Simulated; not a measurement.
C$_{2}$H$_{8}$AsGa (SMILES [CH3][Ga]([CH3])[AsH2]), singlet (typed; the unrestricted solution is strongly spin-contaminated, and with the search for a lower state off and its stability unchecked, it may lie above the lowest one), geometry from GFN2-xTB (such geometries of metal compounds can be far from the true shape), with bond 7-6 at 1.5 times its length.

The input:
Input:
```yaml
crystal:
  periodic: [false, false, false]
  atoms:
    - {symbol: Ga, position_ang: [0.41134409, -0.56738828, 0.35285170]}
    - {symbol: C, position_ang: [2.18358417, -1.24807119, -0.44447018]}
    - {symbol: H, position_ang: [2.08508967, -2.27947158, -0.80004424]}
    - {symbol: H, position_ang: [2.98808853, -1.24152256, 0.29780563]}
    - {symbol: H, position_ang: [2.50593038, -0.63357006, -1.29263499]}
    - {symbol: C, position_ang: [-0.31834019, -1.52571280, 2.02293460]}
    - {symbol: H, position_ang: [-0.73820961, -3.07623637, 1.67628082]}
    - {symbol: H, position_ang: [-1.20733864, -1.02234374, 2.41957394]}
    - {symbol: H, position_ang: [0.42763898, -1.56773446, 2.82282014]}
    - {symbol: As, position_ang: [-0.83362992, 1.28794510, -0.69983659]}
    - {symbol: H, position_ang: [-2.06946727, 0.43296341, -0.53463662]}
    - {symbol: H, position_ang: [-0.56503154, 0.60062655, -2.01929770]}
basis:
  gaussian:
    orbitals: STO-3G
hamiltonian:
  xc: hf
scf: {lower_state_search: off}
magnetization: {spin_polarized: true}
```

Q: Estimate the total energy that HF/STO-3G returns for this input.

A: -4189.6440 Eh

Q: What is the computed <S^2> (HF/STO-3G)?

A: 1.301

Q: Give the number of basis functions at the level HF/STO-3G.

A: 54
